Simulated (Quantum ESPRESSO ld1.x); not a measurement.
Bk IX, 89 electrons, occupied as [Rn] 6d1 7s2 (not the ground configuration). Calculated with ld1.x of Quantum ESPRESSO 7.5: Dirac Kohn-Sham, revPBE, spin-unpolarised, spherical densities, point nucleus; open shells are shared between the two j in proportion to 2j + 1. Some entries of the table are withheld. Estimate them.

| orbital | occ. | eigenvalue (hartree) | <r> (bohr) | <r^2> (bohr^2) |
|---|---|---|---|---|
| 1s1/2 | 2 | -4857.1960 | 0.01257 | 0.0002239 |
| 2s1/2 | 2 | -930.5945 | 0.05193 | 0.003271 |
| 2p1/2 | 2 | -898.5202 | 0.04176 | (1) |
| 2p3/2 | 4 | -714.7262 | 0.05271 | (2) |
| 3s1/2 | 2 | -243.3918 | (3) | 0.02122 |
| 3p1/2 | 2 | -228.9121 | 0.1271 | 0.01897 |
| 3p3/2 | 4 | -185.9653 | 0.1467 | 0.02503 |
| 3d3/2 | 4 | (4) | 0.1261 | 0.01865 |
| 3d5/2 | 6 | (5) | 0.1318 | 0.02025 |
| 4s1/2 | 2 | -68.3098 | 0.2931 | 0.09718 |
| 4p1/2 | 2 | -61.7059 | 0.2907 | 0.09636 |
| 4p3/2 | 4 | -50.1892 | 0.3285 | 0.1226 |
| 4d3/2 | 4 | -39.8936 | 0.3230 | 0.1202 |
| 4d5/2 | 6 | -37.8182 | 0.3340 | 0.1283 |
| 4f5/2 | 6 | -24.2792 | 0.3181 | (6) |
| 4f7/2 | 8 | -23.7127 | 0.3234 | (7) |
| 5s1/2 | 2 | -19.9668 | 0.5964 | 0.3973 |
| 5p1/2 | 2 | -17.2824 | 0.6150 | 0.4242 |
| 5p3/2 | 4 | -14.2941 | 0.6890 | 0.5317 |
| 5d3/2 | 4 | -10.3346 | 0.7456 | 0.6280 |
| 5d5/2 | 6 | -9.8647 | 0.7686 | 0.6669 |
| 6s1/2 | 2 | -6.7362 | 1.183 | 1.552 |
| 6p1/2 | 2 | -5.7724 | 1.260 | 1.765 |
| 6p3/2 | 4 | -5.0158 | 1.402 | 2.182 |
| 6d3/2 | 0.4 | -3.6923 | 1.625 | (8) |
| 6d5/2 | 0.6 | -3.5857 | 1.668 | (9) |
| 7s1/2 | 2 | -3.0600 | (10) | 5.326 |

Answer. 
(1) 2p1/2 <r^2> (bohr^2): 0.002229
(2) 2p3/2 <r^2> (bohr^2): 0.003389
(3) 3s1/2 <r> (bohr): 0.1356
(4) 3d3/2 eigenvalue (hartree): -163.7217
(5) 3d5/2 eigenvalue (hartree): -155.3001
(6) 4f5/2 <r^2> (bohr^2): 0.1178
(7) 4f7/2 <r^2> (bohr^2): 0.1216
(8) 6d3/2 <r^2> (bohr^2): 2.944
(9) 6d5/2 <r^2> (bohr^2): 3.100
(10) 7s1/2 <r> (bohr): 2.196

Time and hardware: the calculation behind this needed 1.6 s of wall time on one thread (processor not recorded).
